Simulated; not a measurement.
Input (PBE0/def2-TZVPD):

Input:
```yaml
crystal:
  periodic: [false, false, false]
  atoms:
    - {symbol: Re, position_ang: [-0.00000000, -0.00000000, -0.19736517]}
    - {symbol: F, position_ang: [0.00000000, 0.00000000, 1.64470974]}
basis:
  gaussian:
    orbitals: def2-TZVPD
hamiltonian:
  xc: {name: PBE0}
total_charge: 1
magnetization: {spin_polarized: true, initial_magnetization: 1}
```

End of the output:

```
mean field evaluation 1: about -4816.5342 eV, gradient 6.7e1 eV
mean field evaluation 2: about -4518.5041 eV, gradient 1.9e2 eV
mean field evaluation 4: about -4829.6418 eV, gradient 1.2e1 eV
mean field evaluation 8: about -4830.2420 eV, gradient 1.6e-1 eV
mean field evaluation 16: about -4830.9310 eV, gradient 2.7e0 eV
mean field evaluation 32: about -4816.5342 eV, gradient 6.7e1 eV
mean field evaluation 64: about -4831.6200 eV, gradient 4.7e-2 eV
mean field evaluation 96: about -4833.7555 eV, gradient 3.0e-1 eV
mean field evaluation 128: about -4833.7541 eV, gradient 8.6e-2 eV
mean field evaluation 160: about -4832.3346 eV, gradient 5.8e-1 eV
mean field evaluation 192: about -4833.2635 eV, gradient 8.8e0 eV
mean field evaluation 224: about -4833.7323 eV, gradient 4.9e-1 eV
mean field -4833.75630062 eV, -177.6372676101 hartree, gradient 2.3e-6 eV, S^2 2.727950; 24 other end points of the search recorded, 0 dependent functions left out
reference -4833.75633316 eV, -177.6372688060 hartree; 12, 11 occupied and 71, 72 virtual orbitals, 619 factors
Total energy: -4833.75633316 eV, -177.6372688060 hartree
```

This state (charge 1, doublet) is run at the relaxed geometry of the species with charge 0 and multiplicity 3.

The determinant is spin-contaminated: <S^2> is 2.73 against 0.75 for a pure state.
